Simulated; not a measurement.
The einsteinium ion Es40+, 59 electrons, occupied as [Kr] 4d10 4f13 (the NIST ground configuration). Method: Dirac Kohn-Sham, LB94 model potential, spin-unpolarised, spherical densities, finite nucleus; open shells fill j = l - 1/2 first; Fermi nuclear charge, rms radius 5.85 fm (estimated from 0.836 A^(1/3) + 0.57 fm); computed with a radial shooting solver on a logarithmic mesh with Libxc functionals.

Normalised radial functions P(r) = r R(r) (large component), r in bohr:

```
   r/bohr * 4s1/2, o 4p3/2, + 4f5/2 (the largest magnitude, 2.25, reaches the edge; | marks zero, & curves that meet)
 0.001188                             &    *
 0.001703                             &     *
 0.002442                             &      *
   0.0035                             +o      *
 0.005056                             + o     *
 0.007247                             +  o  *
  0.01039                             +  * o
  0.01489                           * +      o
  0.02134                      *      +         o
  0.03083                  *          +          o
   0.0442                     *       |+     o
  0.06335                          o  |  +*
   0.0908               o             |      +        *
   0.1312                 o           |         *   +
    0.188               *             |      o             +
   0.2695  *                          |                      +o
   0.3863            *                |                +  o
   0.5582                         *   |      &
      0.8                             *&
```

4s1/2: eigenvalue -3194.6 eV, 3 radial nodes at r = 0.0135, 0.0571, 0.154 bohr, <r> = 0.280 bohr, 90 % of the charge inside 0.401 bohr. 4p3/2: eigenvalue -2644.9 eV, 2 radial nodes at r = 0.0577, 0.168 bohr, <r> = 0.312 bohr, 90 % of the charge inside 0.449 bohr. 4f5/2: eigenvalue -1910.4 eV, 0 radial nodes, <r> = 0.292 bohr, 90 % of the charge inside 0.443 bohr.

The run behind this took 0.16 s on one thread (processor not recorded).
